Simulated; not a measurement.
Values are calculated unless marked as measured or tabulated.
All-electron atom: Ac LXIII in [Ar] 3d9 (the NIST ground configuration). Code: a radial shooting solver on a logarithmic mesh with Libxc functionals. Model: scalar-relativistic Kohn-Sham, PBE, spin-polarised, spherical densities, finite nucleus; open shells are filled with parallel spins first (spin-orbit coupling, left out, can overturn this in heavy ions); Fermi nuclear charge, rms radius 5.6697 fm.

Radial electron density D(r) = 4 pi r^2 rho(r):

| r (bohr) | D(r) (e/bohr) | spin D(r) |
|---|---|---|
| 0.001198 | 23.43 | -0.000215 |
| 0.001487 | 30.92 | -0.000281 |
| 0.001845 | 40.26 | -0.000361 |
| 0.00229 | 51.61 | -0.000456 |
| 0.002842 | 64.88 | -0.000563 |
| 0.003528 | 79.61 | -0.000673 |
| 0.004378 | 94.85 | -0.000772 |
| 0.005434 | 109.0 | -0.000829 |
| 0.006744 | 120.1 | -0.000775 |
| 0.00837 | 125.9 | -0.000435 |
| 0.01039 | 125.3 | 0.000708 |
| 0.01289 | 119.3 | 0.00417 |
| 0.016 | 112.1 | 0.0142 |
| 0.01986 | 110.4 | 0.0423 |
| 0.02465 | 120.2 | 0.116 |
| 0.03059 | 140.7 | 0.296 |
| 0.03796 | 161.0 | 0.695 |
| 0.04712 | 165.3 | 1.49 |
| 0.05848 | 148.0 | 2.84 |
| 0.07258 | 124.4 | 4.73 |
| 0.09007 | 118.8 | 6.71 |
| 0.1118 | 131.7 | 7.80 |
| 0.1387 | 132.2 | 7.12 |
| 0.1722 | 98.07 | 4.83 |
| 0.2137 | 48.25 | 2.28 |
| 0.2652 | 14.47 | 0.688 |
| 0.3292 | 2.398 | 0.119 |
| 0.4086 | 0.1935 | 0.0104 |
| 0.5071 | 0.006486 | 0.000386 |

D(r) has 3 maxima, at r = 0.00914, 0.0442, 0.126 bohr, and minima at 0.0186, 0.0845 bohr, inside which lie 1.88, 11.10 electrons.

Time and hardware: the run behind this took 0.16 s on one thread (processor not recorded).
